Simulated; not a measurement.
Reaction (ligand exchange at the Si–O bond): `[OH][Sc]([Cl])[O][SiH3]` + `OCF` → `FCO[SiH3]` + `[OH][Sc]([OH])[Cl]`

Isolated molecules relaxed with PBE0-D4/def2-TZVP; ΔE leaves out vibrations. CBS: MP2 limit from def2 TZ/QZ plus the TZ coupled-cluster correction, frozen cores. Functionals use def2-TZVPP. HSE06 is defined as in plane-wave codes. For Sc outer-core shells are correlated without core-valence functions, which leaves a few kJ/mol of doubt a bond. Scalar relativity is left out up to krypton. One conformer a species, not always the lowest.

| level | ΔE (kcal/mol) |
| --- | --- |
| HSE06-D4 | 7.2 |
| MP2/def2-TZVPP | 7.0 |

Task: What does CCSD(T)/CBS give? (Best estimate.)

Result: Computed: +7.4 kcal/mol. The listed levels differ from it by -0.2, -0.4 kcal/mol.

Largest T1 diagnostic among the species: 0.015.

At CCSD(T), def2-SVP lies +1.4 kcal/mol from the extrapolated value and def2-TZVPP −0.1 kcal/mol. Leaving LDA and LC-ωPBE aside and taking each functional with its dispersion term where it has one, the values, not all of them listed here, spread over 1.1 kcal/mol, from ωB97M-V to B97M-V. LDA lies −1.1 kcal/mol from PBE without D4. In def2-TZVPP, CCSD(T) changes the Hartree–Fock value by −0.8 kcal/mol (the triples alone add −0.1 kcal/mol) and MP2 changes it by −1.1 kcal/mol.

CCSD(T)/CBS has its own doubt, a few kJ/mol and more with outer-core shells, so smaller differences from it don't rank the levels.

Wall times of runs on species here (6 to 9 atoms): HSE06-D4/def2-TZVPP single point, 1 s on 2 threads; CCSD(T)/def2-SVP single point (4 runs), 0.6 to 3.5 s each on 2 to 4 threads; wB97M-V/def2-TZVPP single point (4 runs), 3.1 to 13 s each on 2 to 4 threads; PBE0-D4/def2-TZVP vibrational analysis (4 runs), 24 s to 2 min each on 2 to 4 threads. They ran on AMD EPYC 9R45 or Arm Neoverse V1 (where recorded). Some hosts were shared, and the program was a development build.
